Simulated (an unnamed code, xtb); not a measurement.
**Two structures of AlH6SiSn**

Structure a: `[AlH2][SnH][SiH3]`, a doublet. Structure b: a doublet given by its coordinates. Both are isolated molecules in the gas phase, relaxed with PBE0-D3(BJ)/def2-SVP; the shapes shown needn't be the lowest conformers.

a (Å):

```yaml
atoms:
  - { symbol: Al, position_ang: [-2.3553, -0.0717, 0.6078] }
  - { symbol: Si, position_ang: [2.1552, -0.6718, 1.3032] }
  - { symbol: Sn, position_ang: [0.0309, -0.7232, -0.1290] }
  - { symbol: H, position_ang: [-2.5545, 0.4231, 2.1038] }
  - { symbol: H, position_ang: [-3.5455, -0.1779, -0.4387] }
  - { symbol: H, position_ang: [0.3918, -1.2781, -1.7145] }
  - { symbol: H, position_ang: [3.1769, 0.2418, 0.7045] }
  - { symbol: H, position_ang: [1.8092, -0.1815, 2.6717] }
  - { symbol: H, position_ang: [2.7538, -2.0380, 1.4145] }
```

b (Å):

```json
{"atom": "Al", "x (Å)": "-1.9907", "y (Å)": "-0.5718", "z (Å)": "0.2285"}
{"atom": "Si", "x (Å)": "2.0526", "y (Å)": "-0.3835", "z (Å)": "1.3127"}
{"atom": "Sn", "x (Å)": "0.2594", "y (Å)": "0.8784", "z (Å)": "-0.1539"}
{"atom": "H", "x (Å)": "-2.0918", "y (Å)": "-1.2480", "z (Å)": "1.6596"}
{"atom": "H", "x (Å)": "-3.1620", "y (Å)": "-0.3373", "z (Å)": "-0.8104"}
{"atom": "H", "x (Å)": "-0.4751", "y (Å)": "-0.9607", "z (Å)": "-0.5495"}
{"atom": "H", "x (Å)": "3.0196", "y (Å)": "-1.1483", "z (Å)": "0.4630"}
{"atom": "H", "x (Å)": "2.8339", "y (Å)": "0.6282", "z (Å)": "2.0942"}
{"atom": "H", "x (Å)": "1.4165", "y (Å)": "-1.3345", "z (Å)": "2.2793"}
```

Close contacts (Å): Al1–Sn3 2.70, Si2–Sn3 2.64, Al1–H4 1.59, Al1–H5 1.58, Al1–H6 1.75, Si2–H7 1.50, Si2–H8 1.50, Si2–H9 1.50, Sn3–H6 2.02.

**Question.** Estimate which is lower in electronic energy at CCSD(T)/def2-SVP + ΔMP2/def2-TZVPP, and by roughly how much.

**Answer.** Too close to call at this level: CCSD(T)/def2-SVP + ΔMP2/def2-TZVPP gives E(b) − E(a) = +6.44 kJ/mol.

How the difference moves with the method:

| level | geometry | E(b) − E(a) (kJ/mol) | departure from the last row (kJ/mol) | job, with rough time for the two |
| --- | --- | --- | --- | --- |
| PBE0-D3(BJ)/def2-SVP | PBE0-D3(BJ)/def2-SVP | +3.67 | −2.77 | optimisation, 1.7 min |
| HF/def2-SVP | PBE0-D3(BJ)/def2-SVP | +25.36 | +18.92 | part of the CCSD(T) run |
| MP2/def2-SVP | PBE0-D3(BJ)/def2-SVP | +18.46 | +12.02 | part of the CCSD(T) run |
| CCSD(T)/def2-SVP | PBE0-D3(BJ)/def2-SVP | +10.96 | +4.52 | single point |
| CCSD(T)/def2-SVP + ΔMP2/def2-TZVPP | PBE0-D3(BJ)/def2-SVP | +6.44 |  | single point, 47 s |

The largest departure from CCSD(T)/def2-SVP + ΔMP2/def2-TZVPP is that of HF/def2-SVP, 18.92 kJ/mol. Levels run at GFN2-xTB geometries aren't shown. The last row adds to CCSD(T) the change of the MP2 difference between the two basis sets, here −4.52 kJ/mol.

With harmonic frequencies from PBE0-D3(BJ)/def2-SVP (ideal gas, rigid rotor, one conformer each, 400 K, 1 atm): on the last row, ΔE + ΔZPE = +7.47 kJ/mol. A mode under 50 cm⁻¹ makes harmonic enthalpies and free energies unreliable, so none is given.

Open shells are spin-unrestricted. The correlated steps freeze 14 core orbitals; the filled d shell of Sn is correlated, in a basis made for valence electrons. Atoms past krypton carry core potentials in the def2 sets and no spin–orbit term is included. Run with the unnamed code; the last row on 2 threads of Arm Neoverse V2 on a shared host.
